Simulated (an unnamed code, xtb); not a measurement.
## Relative energy of two isomers of C5H9FO2

Structure a: `CO[C@]1(F)CCCO1`, a singlet. Structure b: `CC[C@H](CF)C(=O)O`, a singlet. Both are isolated molecules in the gas phase, relaxed with r2SCAN-D4/def2-SVP, each in the lowest conformer that the search found.

Question: Estimate which is lower in electronic energy at CCSD(T)/def2-SVP + ΔMP2/def2-TZVPP, and by roughly how much.

Answer: The CCSD(T)/def2-SVP + ΔMP2/def2-TZVPP calculation puts structure b lower, by 15.2 kcal/mol.

Level by level:

| level | geometry | E(b) − E(a) (kcal/mol) | departure from the last row (kcal/mol) | job, with rough time for the two |
| --- | --- | --- | --- | --- |
| GFN2-xTB | GFN2-xTB | +5.7 | +20.9 | optimisation |
| HF/STO-3G | GFN2-xTB | +30.4 | +45.6 | single point, 0.32 s |
| r2SCAN-D4/def2-SVP//GFN2-xTB | GFN2-xTB | −12.8 | +2.3 | single point, 2.2 s |
| r2SCAN-D4/def2-SVP | r2SCAN-D4/def2-SVP | −13.3 | +1.8 | optimisation, 29 s |
| HF/def2-SVP | r2SCAN-D4/def2-SVP | −13.3 | +1.9 | part of the CCSD(T) run |
| MP2/def2-SVP | r2SCAN-D4/def2-SVP | −18.2 | −3.1 | part of the CCSD(T) run |
| CCSD(T)/def2-SVP | r2SCAN-D4/def2-SVP | −16.4 | −1.3 | single point |
| CCSD(T)/def2-SVP + ΔMP2/def2-TZVPP | r2SCAN-D4/def2-SVP | −15.2 |  | single point, 44 s |

As drawn, b has 1 C–C, 1 C=O, 1 O–H in place of 3 C–O, 1 C–H. Structure a has a 5-membered ring, b no ring.

GFN2-xTB, HF/STO-3G put the two in the other order. The largest departure from CCSD(T)/def2-SVP + ΔMP2/def2-TZVPP is that of HF/STO-3G, 45.6 kcal/mol. The last row adds to CCSD(T) the change of the MP2 difference between the two basis sets, here +1.3 kcal/mol.

With thermal terms from frequencies at re-optimised GFN2-xTB minima (ideal gas, soft modes damped towards free rotors, one conformer each, 298.15 K, 1 atm): the zero-point term adds −0.3 kcal/mol; ΔH is −14.7 and ΔG −16.6 kcal/mol.

The correlated steps freeze 8 core orbitals. Programs: unnamed code, xtb 6.7.1; the last row on 4 threads of Intel(R) Xeon(R) 6975P-C (Granite Rapids) on a shared host.

Wall times with 17 atoms in the input: unnamed code (10 runs), 0.16 to 17 s each. They ran on 4 threads of Intel Xeon 6975P-C (Granite Rapids). The machines were shared with other jobs. The unnamed code was a development build.
